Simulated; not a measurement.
# An elementary step

Start structure (Si$_{4}$H$_{11}$ClF$_{2}$, closed shell), relaxed at PBE0-D4/def2-TZVP:

Si1  (-0.465, -0.146, -0.141)
Si2  (-0.266, -0.173, 2.194)
Si3  (1.385, -1.121, -1.221)
Si4  (-2.428, -1.250, -0.791)
F5  (-0.611, 1.418, -0.636)
H6  (0.257, 3.037, -0.517)
Cl7  (1.154, 3.943, -0.291)
H8  (2.337, 2.189, 0.181)
F9  (2.579, 1.299, 0.325)
H10  (-1.536, 0.263, 2.834)
H11  (0.004, -1.585, 2.580)
H12  (0.845, 0.694, 2.658)
H13  (0.911, -2.357, -1.906)
H14  (2.449, -1.496, -0.258)
H15  (1.905, -0.181, -2.246)
H16  (-2.566, -1.266, -2.272)
H17  (-2.321, -2.652, -0.301)
H18  (-3.635, -0.618, -0.195)
(Å)

The step: Si₄H₉F ([F][Si]([SiH3])([SiH3])[SiH3]) + HCl + HF → Si₃H₆F₂ ([F][Si]([F])([SiH3])[SiH3]) + SiH₄ + HCl; bonds formed: Si1–F9, Si2–H8; bonds broken: Si1–Si2, H8–F9. Program: an electronic-structure code. Basis: def2-TZVPP and def2-QZVPP. Cores are frozen in the correlated methods. Extrapolation: Hartree–Fock as exp(−7.88 √X), correlation as X^−2.97. Energies below are by CCSD(T) at an estimated basis limit (MP2 extrapolated from triple and quadruple zeta, plus CCSD(T) − MP2 in triple zeta).

(1) What are the electronic barrier and the energy of the step, from the start structure to the end structure? (To be estimated.)

No T1 diagnostic of these runs exceeds 0.015.

Results:

(1) By the calculation: Barrier 177.2 kJ/mol; step energy -120.1 kJ/mol (downhill); reverse barrier, their difference, 297.3 kJ/mol. Barrier and step energy count from the start structure, the reverse barrier from the end structure.

The saddle point: One imaginary mode of 1025i cm⁻¹.
| pair | start (Å) | saddle (Å) | end (Å) |
| --- | --- | --- | --- |
| Si1–F9 | 3.40 | 2.10 | 1.61 |
| Si2–H8 | 4.05 | 1.76 | 1.49 |
| Si1–Si2 | 2.34 | 2.59 | 4.48 |
| H8–F9 | 0.93 | 1.26 | 2.82 |

Zero-point energy (harmonic, PBE0-D4): ZPE is 258.2 kJ/mol at the start and 248.3 kJ/mol at the saddle, so the barrier goes from 177.2 to 167.2 kJ/mol.

Labels in which every atom is bracketed show which atoms are joined, not bond orders.

For scale, one of the runs: CCSD(T)/def2-TZVPP, 426 basis functions, launched by `dft run in.yaml --threads 4 --pin off --events-out ev --progress --plain --max-ram 66560MiB --backend cuda --devices 0, --max-vram 37GiB`. The run took 96 s on 4 CPU threads of an AMD EPYC 7R13 and a share of one NVIDIA H100 (shared host), with 1.7 GiB of host memory at its peak.
